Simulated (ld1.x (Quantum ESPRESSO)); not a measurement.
## Plane-wave convergence, TM potential for einsteinium (Es)

| Item | Value |
| --- | --- |
| Element | einsteinium (Es) |
| Generator | ld1.x (Quantum ESPRESSO) 7.5 |
| Type | norm-conserving Troullier–Martins (Kleinman–Bylander form) |
| Functional | LDA (PZ) |
| Relativity | scalar-relativistic |
| Frozen core | [Xe] 4f14 5d10 |
| Valence charge | 21 |
| Reference configuration | 5f11 6s2 6p6 6d0 7s2 7p0 |
| Partial waves | 6s (bound): rc 2.00 bohr; 6d (bound, empty): rc 3.60 bohr; 5f (bound): rc 1.20 bohr; 6p (bound): rc 1.85 bohr |
| Local potential | the p channel |
| Core correction | Bessel-smoothed model core inside 0.55 bohr |

Occupied shells without a wave of their own: 7s. They enter only through the test configuration that unscreens the potential, and ld1.x also counts them in the model core charge.

The pseudo-atom Hamiltonian at the reference potential is diagonalised in spherical Bessel functions j_l(qr) that vanish at 20 bohr, with q² up to the cutoff. All-electron valence levels (Ry): 6s -4.2955, 7s -0.3103, 6d -0.0594, 5f -0.3446, 6p -1.8185, 7p -0.0668.

**Question.** How do the lowest levels (Ry) of each channel move with the cutoff, and are there ghosts?

**Answer.**

| cutoff (Ry) | s #1 | s #2 | s #3 | d #1 | f #1 | p #1 | p #2 | p #3 | Σ f·Δε (mRy) |
| --- | --- | --- | --- | --- | --- | --- | --- | --- | --- |
| 8 | -4.1704 | -0.3325 | 0.0009 | -0.0520 | 0.1017 | -1.7267 | -0.0620 | 0.0593 | 5732.6 |
| 15 | -4.2480 | -0.3357 | 0.0004 | -0.0593 | 0.1017 | -1.7588 | -0.0647 | 0.0582 | 5378.6 |
| 21 | -4.2881 | -0.3419 | -0.0004 | -0.0594 | 0.1017 | -1.7899 | -0.0659 | 0.0578 | 5099.1 |
| 35 | -4.2919 | -0.3438 | -0.0007 | -0.0594 | 0.1017 | -1.8159 | -0.0674 | 0.0573 | 4931.4 |
| 45 | -4.2949 | -0.3439 | -0.0007 | -0.0594 | 0.1017 | -1.8166 | -0.0674 | 0.0573 | 4921.3 |
| 60 | -4.2954 | -0.3440 | -0.0007 | -0.0594 | 0.1016 | -1.8182 | -0.0675 | 0.0572 | 4910.0 |
| 90 | -4.2955 | -0.3440 | -0.0007 | -0.0594 | -0.0357 | -1.8185 | -0.0675 | 0.0572 | 3396.9 |
| 110 | -4.2955 | -0.3440 | -0.0007 | -0.0594 | -0.2607 | -1.8185 | -0.0675 | 0.0572 | 921.8 |
| 160 | -4.2955 | -0.3440 | -0.0007 | -0.0594 | -0.3432 | -1.8185 | -0.0675 | 0.0572 | 14.6 |
| 200 | -4.2955 | -0.3440 | -0.0007 | -0.0594 | -0.3444 | -1.8185 | -0.0675 | 0.0572 | 1.2 |
| 300 | -4.2955 | -0.3440 | -0.0007 | -0.0594 | -0.3445 | -1.8185 | -0.0675 | 0.0572 | 0.2 |
| 400 | -4.2955 | -0.3440 | -0.0007 | -0.0594 | -0.3445 | -1.8185 | -0.0675 | 0.0572 | 0.0 |

Result: no extra level below or beside the all-electron valence levels (s, d, f, p tested); 10 mRy is reached at 180 Ry and 1 mRy at 230 Ry.

The potential misses its own reference levels by up to 0.5 eV. ld1.x takes every shell without a wave as core, so the model core holds the 7s electrons as well and exchange and correlation see them twice. This cancels in the reference configuration, but the file is broken for other ones, and its errors say nothing about a proper core correction. 1 of 9 tests not solved or not reliable.

Time and hardware: the run behind this needed 3.4 s of wall time on one thread (processor not recorded).
